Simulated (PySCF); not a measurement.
C$_{4}$NiO$_{4}$, triplet, at a GFN2-xTB geometry (such geometries of metal compounds can be far from the true shape) (the multiplicity is a formal guess); DF-R2SCAN/6-31G run with PySCF.

The PySCF input:
```python
from pyscf import gto, scf, dft

mol = gto.M(
    atom='''
Ni    0.00716958   -0.10500143    0.01268460
O     0.22122403    1.62077870   -2.32824685
C     0.20544043    0.89508940   -1.43958209
O     0.43859388   -1.16884035    2.72846362
C     0.32501575   -1.06946072    1.58641306
O    -0.23381663   -1.83020528   -2.36616662
C    -0.15307730   -1.44864736   -1.28221529
O    -0.47403876    2.08179512    1.88096077
C    -0.34678697    1.17498776    1.18950829
''',
    basis='6-31g',
    spin=2,
    verbose=4,
)

mf = dft.UKS(mol)
mf.xc = 'r2scan'
mf.level_shift = 0.5
mf.max_cycle = 100
mf = mf.density_fit(auxbasis='def2-universal-jkfit')
mf.kernel()
```

It wrote (shortened):

```
PySCF version 2.14.0

[INPUT] verbose = 4
[INPUT] num. atoms = 9
[INPUT] num. electrons = 84
[INPUT] charge = 0
[INPUT] spin (= nelec alpha-beta = 2S) = 2
[INPUT] symmetry False subgroup None
[INPUT] Mole.unit = angstrom
[INPUT] Symbol           X                Y                Z      unit          X                Y                Z       unit  Magmom
[...]
nuclear repulsion = 612.213962286049
number of shells = 51
number of NR pGTOs = 266
number of NR cGTOs = 99
basis = 6-31g
ecp = {}

******** <class 'pyscf.df.df_jk.DFUKS'> ********
method = DFUKS
initial guess = minao
damping factor = 0
level_shift factor = 0.5
DIIS = <class 'pyscf.scf.diis.CDIIS'>
diis_start_cycle = 1
diis_space = 8
diis_damp = 0
SCF conv_tol = 1e-09
SCF conv_tol_grad = None
SCF max_cycles = 100
direct_scf = False
number electrons alpha = 43  beta = 41
XC library pyscf.dft.libxc version 7.1.2
    S. Lehtola, C. Steigemann, M. J. T. Oliveira, and M. A. L. Marques,  SoftwareX 7, 1–5 (2018)
XC functionals = r2scan
    J. W. Furness, A. D. Kaplan, J. Ning, J. P. Perdew, and J. Sun,  J. Phys. Chem. Lett. 11, 8208–8215 (2020)
    J. W. Furness, A. D. Kaplan, J. Ning, J. P. Perdew, and J. Sun,  J. Phys. Chem. Lett. 11, 9248–9248 (2020)
    J. W. Furness, A. D. Kaplan, J. Ning, J. P. Perdew, and J. Sun,  J. Phys. Chem. Lett. 11, 8208–8215 (2020)
    J. W. Furness, A. D. Kaplan, J. Ning, J. P. Perdew, and J. Sun,  J. Phys. Chem. Lett. 11, 9248–9248 (2020)
radial grids:
    Treutler-Ahlrichs [JCP 102, 346 (1995); DOI:10.1063/1.469408] (M4) radial grids

becke partition: Becke, JCP 88, 2547 (1988); DOI:10.1063/1.454033
pruning grids: <function nwchem_prune>
grids dens level: 3
symmetrized grids: False
atomic radii adjust function: <function treutler_atomic_radii_adjust>
small_rho_cutoff = 0
Set gradient conv threshold to 3.16228e-05
tot grids = 133440
init E= -1961.49721380236

cycle= 1 E= -1942.40409876619  delta_E= 19.1  |g|= 6.54  |ddm|= 3.94
cycle= 2 E= -1878.82090952441  delta_E= 63.6  |g|= 10.9  |ddm|= 42.5

cycle= 3 E= -1952.45606602654  delta_E= -73.6  |g|= 4.84  |ddm|= 39.5
cycle= 4 E= -1958.5193013692  delta_E= -6.06  |g|= 2.33  |ddm|= 4.29
cycle= 5 E= -1959.20758512483  delta_E= -0.688  |g|= 2.28  |ddm|= 1.28
cycle= 6 E= -1960.19365980485  delta_E= -0.986  |g|= 1.51  |ddm|= 0.763
cycle= 7 E= -1960.55292257881  delta_E= -0.359  |g|=  1.1  |ddm|= 0.418
cycle= 8 E= -1960.70499598968  delta_E= -0.152  |g|= 0.92  |ddm|= 0.314
cycle= 9 E= -1960.82010706444  delta_E= -0.115  |g|= 0.735  |ddm|= 0.231
cycle= 10 E= -1960.96421618162  delta_E= -0.144  |g|= 0.212  |ddm|= 0.31
cycle= 11 E= -1960.98862081251  delta_E= -0.0244  |g|= 0.075  |ddm|= 0.189
cycle= 12 E= -1960.99148352346  delta_E= -0.00286  |g|= 0.095  |ddm|= 0.0853
cycle= 13 E= -1960.99412122497  delta_E= -0.00264  |g|= 0.0659  |ddm|= 0.0585
cycle= 14 E= -1960.99586305316  delta_E= -0.00174  |g|= 0.0261  |ddm|= 0.0433
cycle= 15 E= -1960.99648931054  delta_E= -0.000626  |g|= 0.0104  |ddm|= 0.0289
cycle= 16 E= -1960.99674464206  delta_E= -0.000255  |g|= 0.0107  |ddm|= 0.0196
cycle= 17 E= -1960.99690492447  delta_E= -0.00016  |g|= 0.00844  |ddm|= 0.0153
cycle= 18 E= -1960.99700971354  delta_E= -0.000105  |g|= 0.00589  |ddm|= 0.0126
cycle= 19 E= -1960.99707698756  delta_E= -6.73e-05  |g|= 0.0045  |ddm|= 0.0107
cycle= 20 E= -1960.99712149305  delta_E= -4.45e-05  |g|= 0.00407  |ddm|= 0.00902
cycle= 21 E= -1960.99715328844  delta_E= -3.18e-05  |g|= 0.00374  |ddm|= 0.00782
cycle= 22 E= -1960.99717598712  delta_E= -2.27e-05  |g|= 0.00387  |ddm|= 0.007
cycle= 23 E= -1960.99719316499  delta_E= -1.72e-05  |g|= 0.00368  |ddm|= 0.00597
cycle= 24 E= -1960.99720806994  delta_E= -1.49e-05  |g|= 0.0019  |ddm|= 0.00526
cycle= 25 E= -1960.99721813092  delta_E= -1.01e-05  |g|= 0.00176  |ddm|= 0.0048
cycle= 26 E= -1960.99722604881  delta_E= -7.92e-06  |g|= 0.00162  |ddm|= 0.00427
cycle= 27 E= -1960.99723167686  delta_E= -5.63e-06  |g|= 0.00161  |ddm|= 0.00354
cycle= 28 E= -1960.9972362029  delta_E= -4.53e-06  |g|= 0.00137  |ddm|= 0.0032
cycle= 29 E= -1960.99723942931  delta_E= -3.23e-06  |g|= 0.0014  |ddm|= 0.00273
cycle= 30 E= -1960.99724193685  delta_E= -2.51e-06  |g|= 0.00131  |ddm|= 0.00238
cycle= 31 E= -1960.99724397738  delta_E= -2.04e-06  |g|= 0.00097  |ddm|= 0.00207
cycle= 32 E= -1960.9972454284  delta_E= -1.45e-06  |g|= 0.000774  |ddm|= 0.00181
cycle= 33 E= -1960.99724650433  delta_E= -1.08e-06  |g|= 0.00063  |ddm|= 0.00154
cycle= 34 E= -1960.99724723666  delta_E= -7.32e-07  |g|= 0.000678  |ddm|= 0.00132
cycle= 35 E= -1960.99724781548  delta_E= -5.79e-07  |g|= 0.000656  |ddm|= 0.00113
cycle= 36 E= -1960.99724829186  delta_E= -4.76e-07  |g|= 0.00054  |ddm|= 0.000999
cycle= 37 E= -1960.99724866063  delta_E= -3.69e-07  |g|= 0.000469  |ddm|= 0.000895
cycle= 38 E= -1960.99724895558  delta_E= -2.95e-07  |g|= 0.00038  |ddm|= 0.000795
cycle= 39 E= -1960.99724917541  delta_E= -2.2e-07  |g|= 0.000339  |ddm|= 0.00069
cycle= 40 E= -1960.99724933505  delta_E= -1.6e-07  |g|= 0.000356  |ddm|= 0.000609
cycle= 41 E= -1960.99724946354  delta_E= -1.28e-07  |g|= 0.000333  |ddm|= 0.000534
cycle= 42 E= -1960.99724956722  delta_E= -1.04e-07  |g|= 0.000281  |ddm|= 0.00047
cycle= 43 E= -1960.99724964762  delta_E= -8.04e-08  |g|= 0.000227  |ddm|= 0.000422
cycle= 44 E= -1960.99724970866  delta_E= -6.1e-08  |g|= 0.000187  |ddm|= 0.000376
cycle= 45 E= -1960.99724975286  delta_E= -4.42e-08  |g|= 0.000175  |ddm|= 0.000318
cycle= 46 E= -1960.99724978634  delta_E= -3.35e-08  |g|= 0.000163  |ddm|= 0.000275
cycle= 47 E= -1960.9972498126  delta_E= -2.63e-08  |g|= 0.000145  |ddm|= 0.00024
cycle= 48 E= -1960.99724983315  delta_E= -2.05e-08  |g|= 0.000124  |ddm|= 0.000212
cycle= 49 E= -1960.99724984966  delta_E= -1.65e-08  |g|= 0.000101  |ddm|= 0.000186
cycle= 50 E= -1960.99724986224  delta_E= -1.26e-08  |g|= 8.81e-05  |ddm|= 0.000164
cycle= 51 E= -1960.99724987144  delta_E= -9.2e-09  |g|= 8.85e-05  |ddm|= 0.000144
cycle= 52 E= -1960.99724987876  delta_E= -7.32e-09  |g|= 8.08e-05  |ddm|= 0.000128
cycle= 53 E= -1960.99724988468  delta_E= -5.92e-09  |g|= 6.97e-05  |ddm|= 0.000112
cycle= 54 E= -1960.99724988934  delta_E= -4.67e-09  |g|= 5.83e-05  |ddm|= 0.000103
cycle= 55 E= -1960.99724989297  delta_E= -3.62e-09  |g|= 4.92e-05  |ddm|= 9.21e-05
cycle= 56 E= -1960.99724989576  delta_E= -2.79e-09  |g|= 4.02e-05  |ddm|= 8.02e-05
cycle= 57 E= -1960.99724989785  delta_E= -2.09e-09  |g|= 3.38e-05  |ddm|= 6.9e-05
cycle= 58 E= -1960.99724989936  delta_E= -1.51e-09  |g|= 3.35e-05  |ddm|= 5.95e-05
cycle= 59 E= -1960.99724990055  delta_E= -1.19e-09  |g|= 3.21e-05  |ddm|= 5.15e-05
cycle= 60 E= -1960.99724990151  delta_E= -9.56e-10  |g|= 2.78e-05  |ddm|= 4.64e-05

Extra cycle  E= -1960.997249891  delta_E= 1.05e-08  |g|= 0.000227  |ddm|= 0.000359
SCF not converged.
SCF energy = -1960.997249891 after 100 cycles  <S^2> = 2.0075068  2S+1 = 3.0050004
```

The run did not converge; its last values are not results.
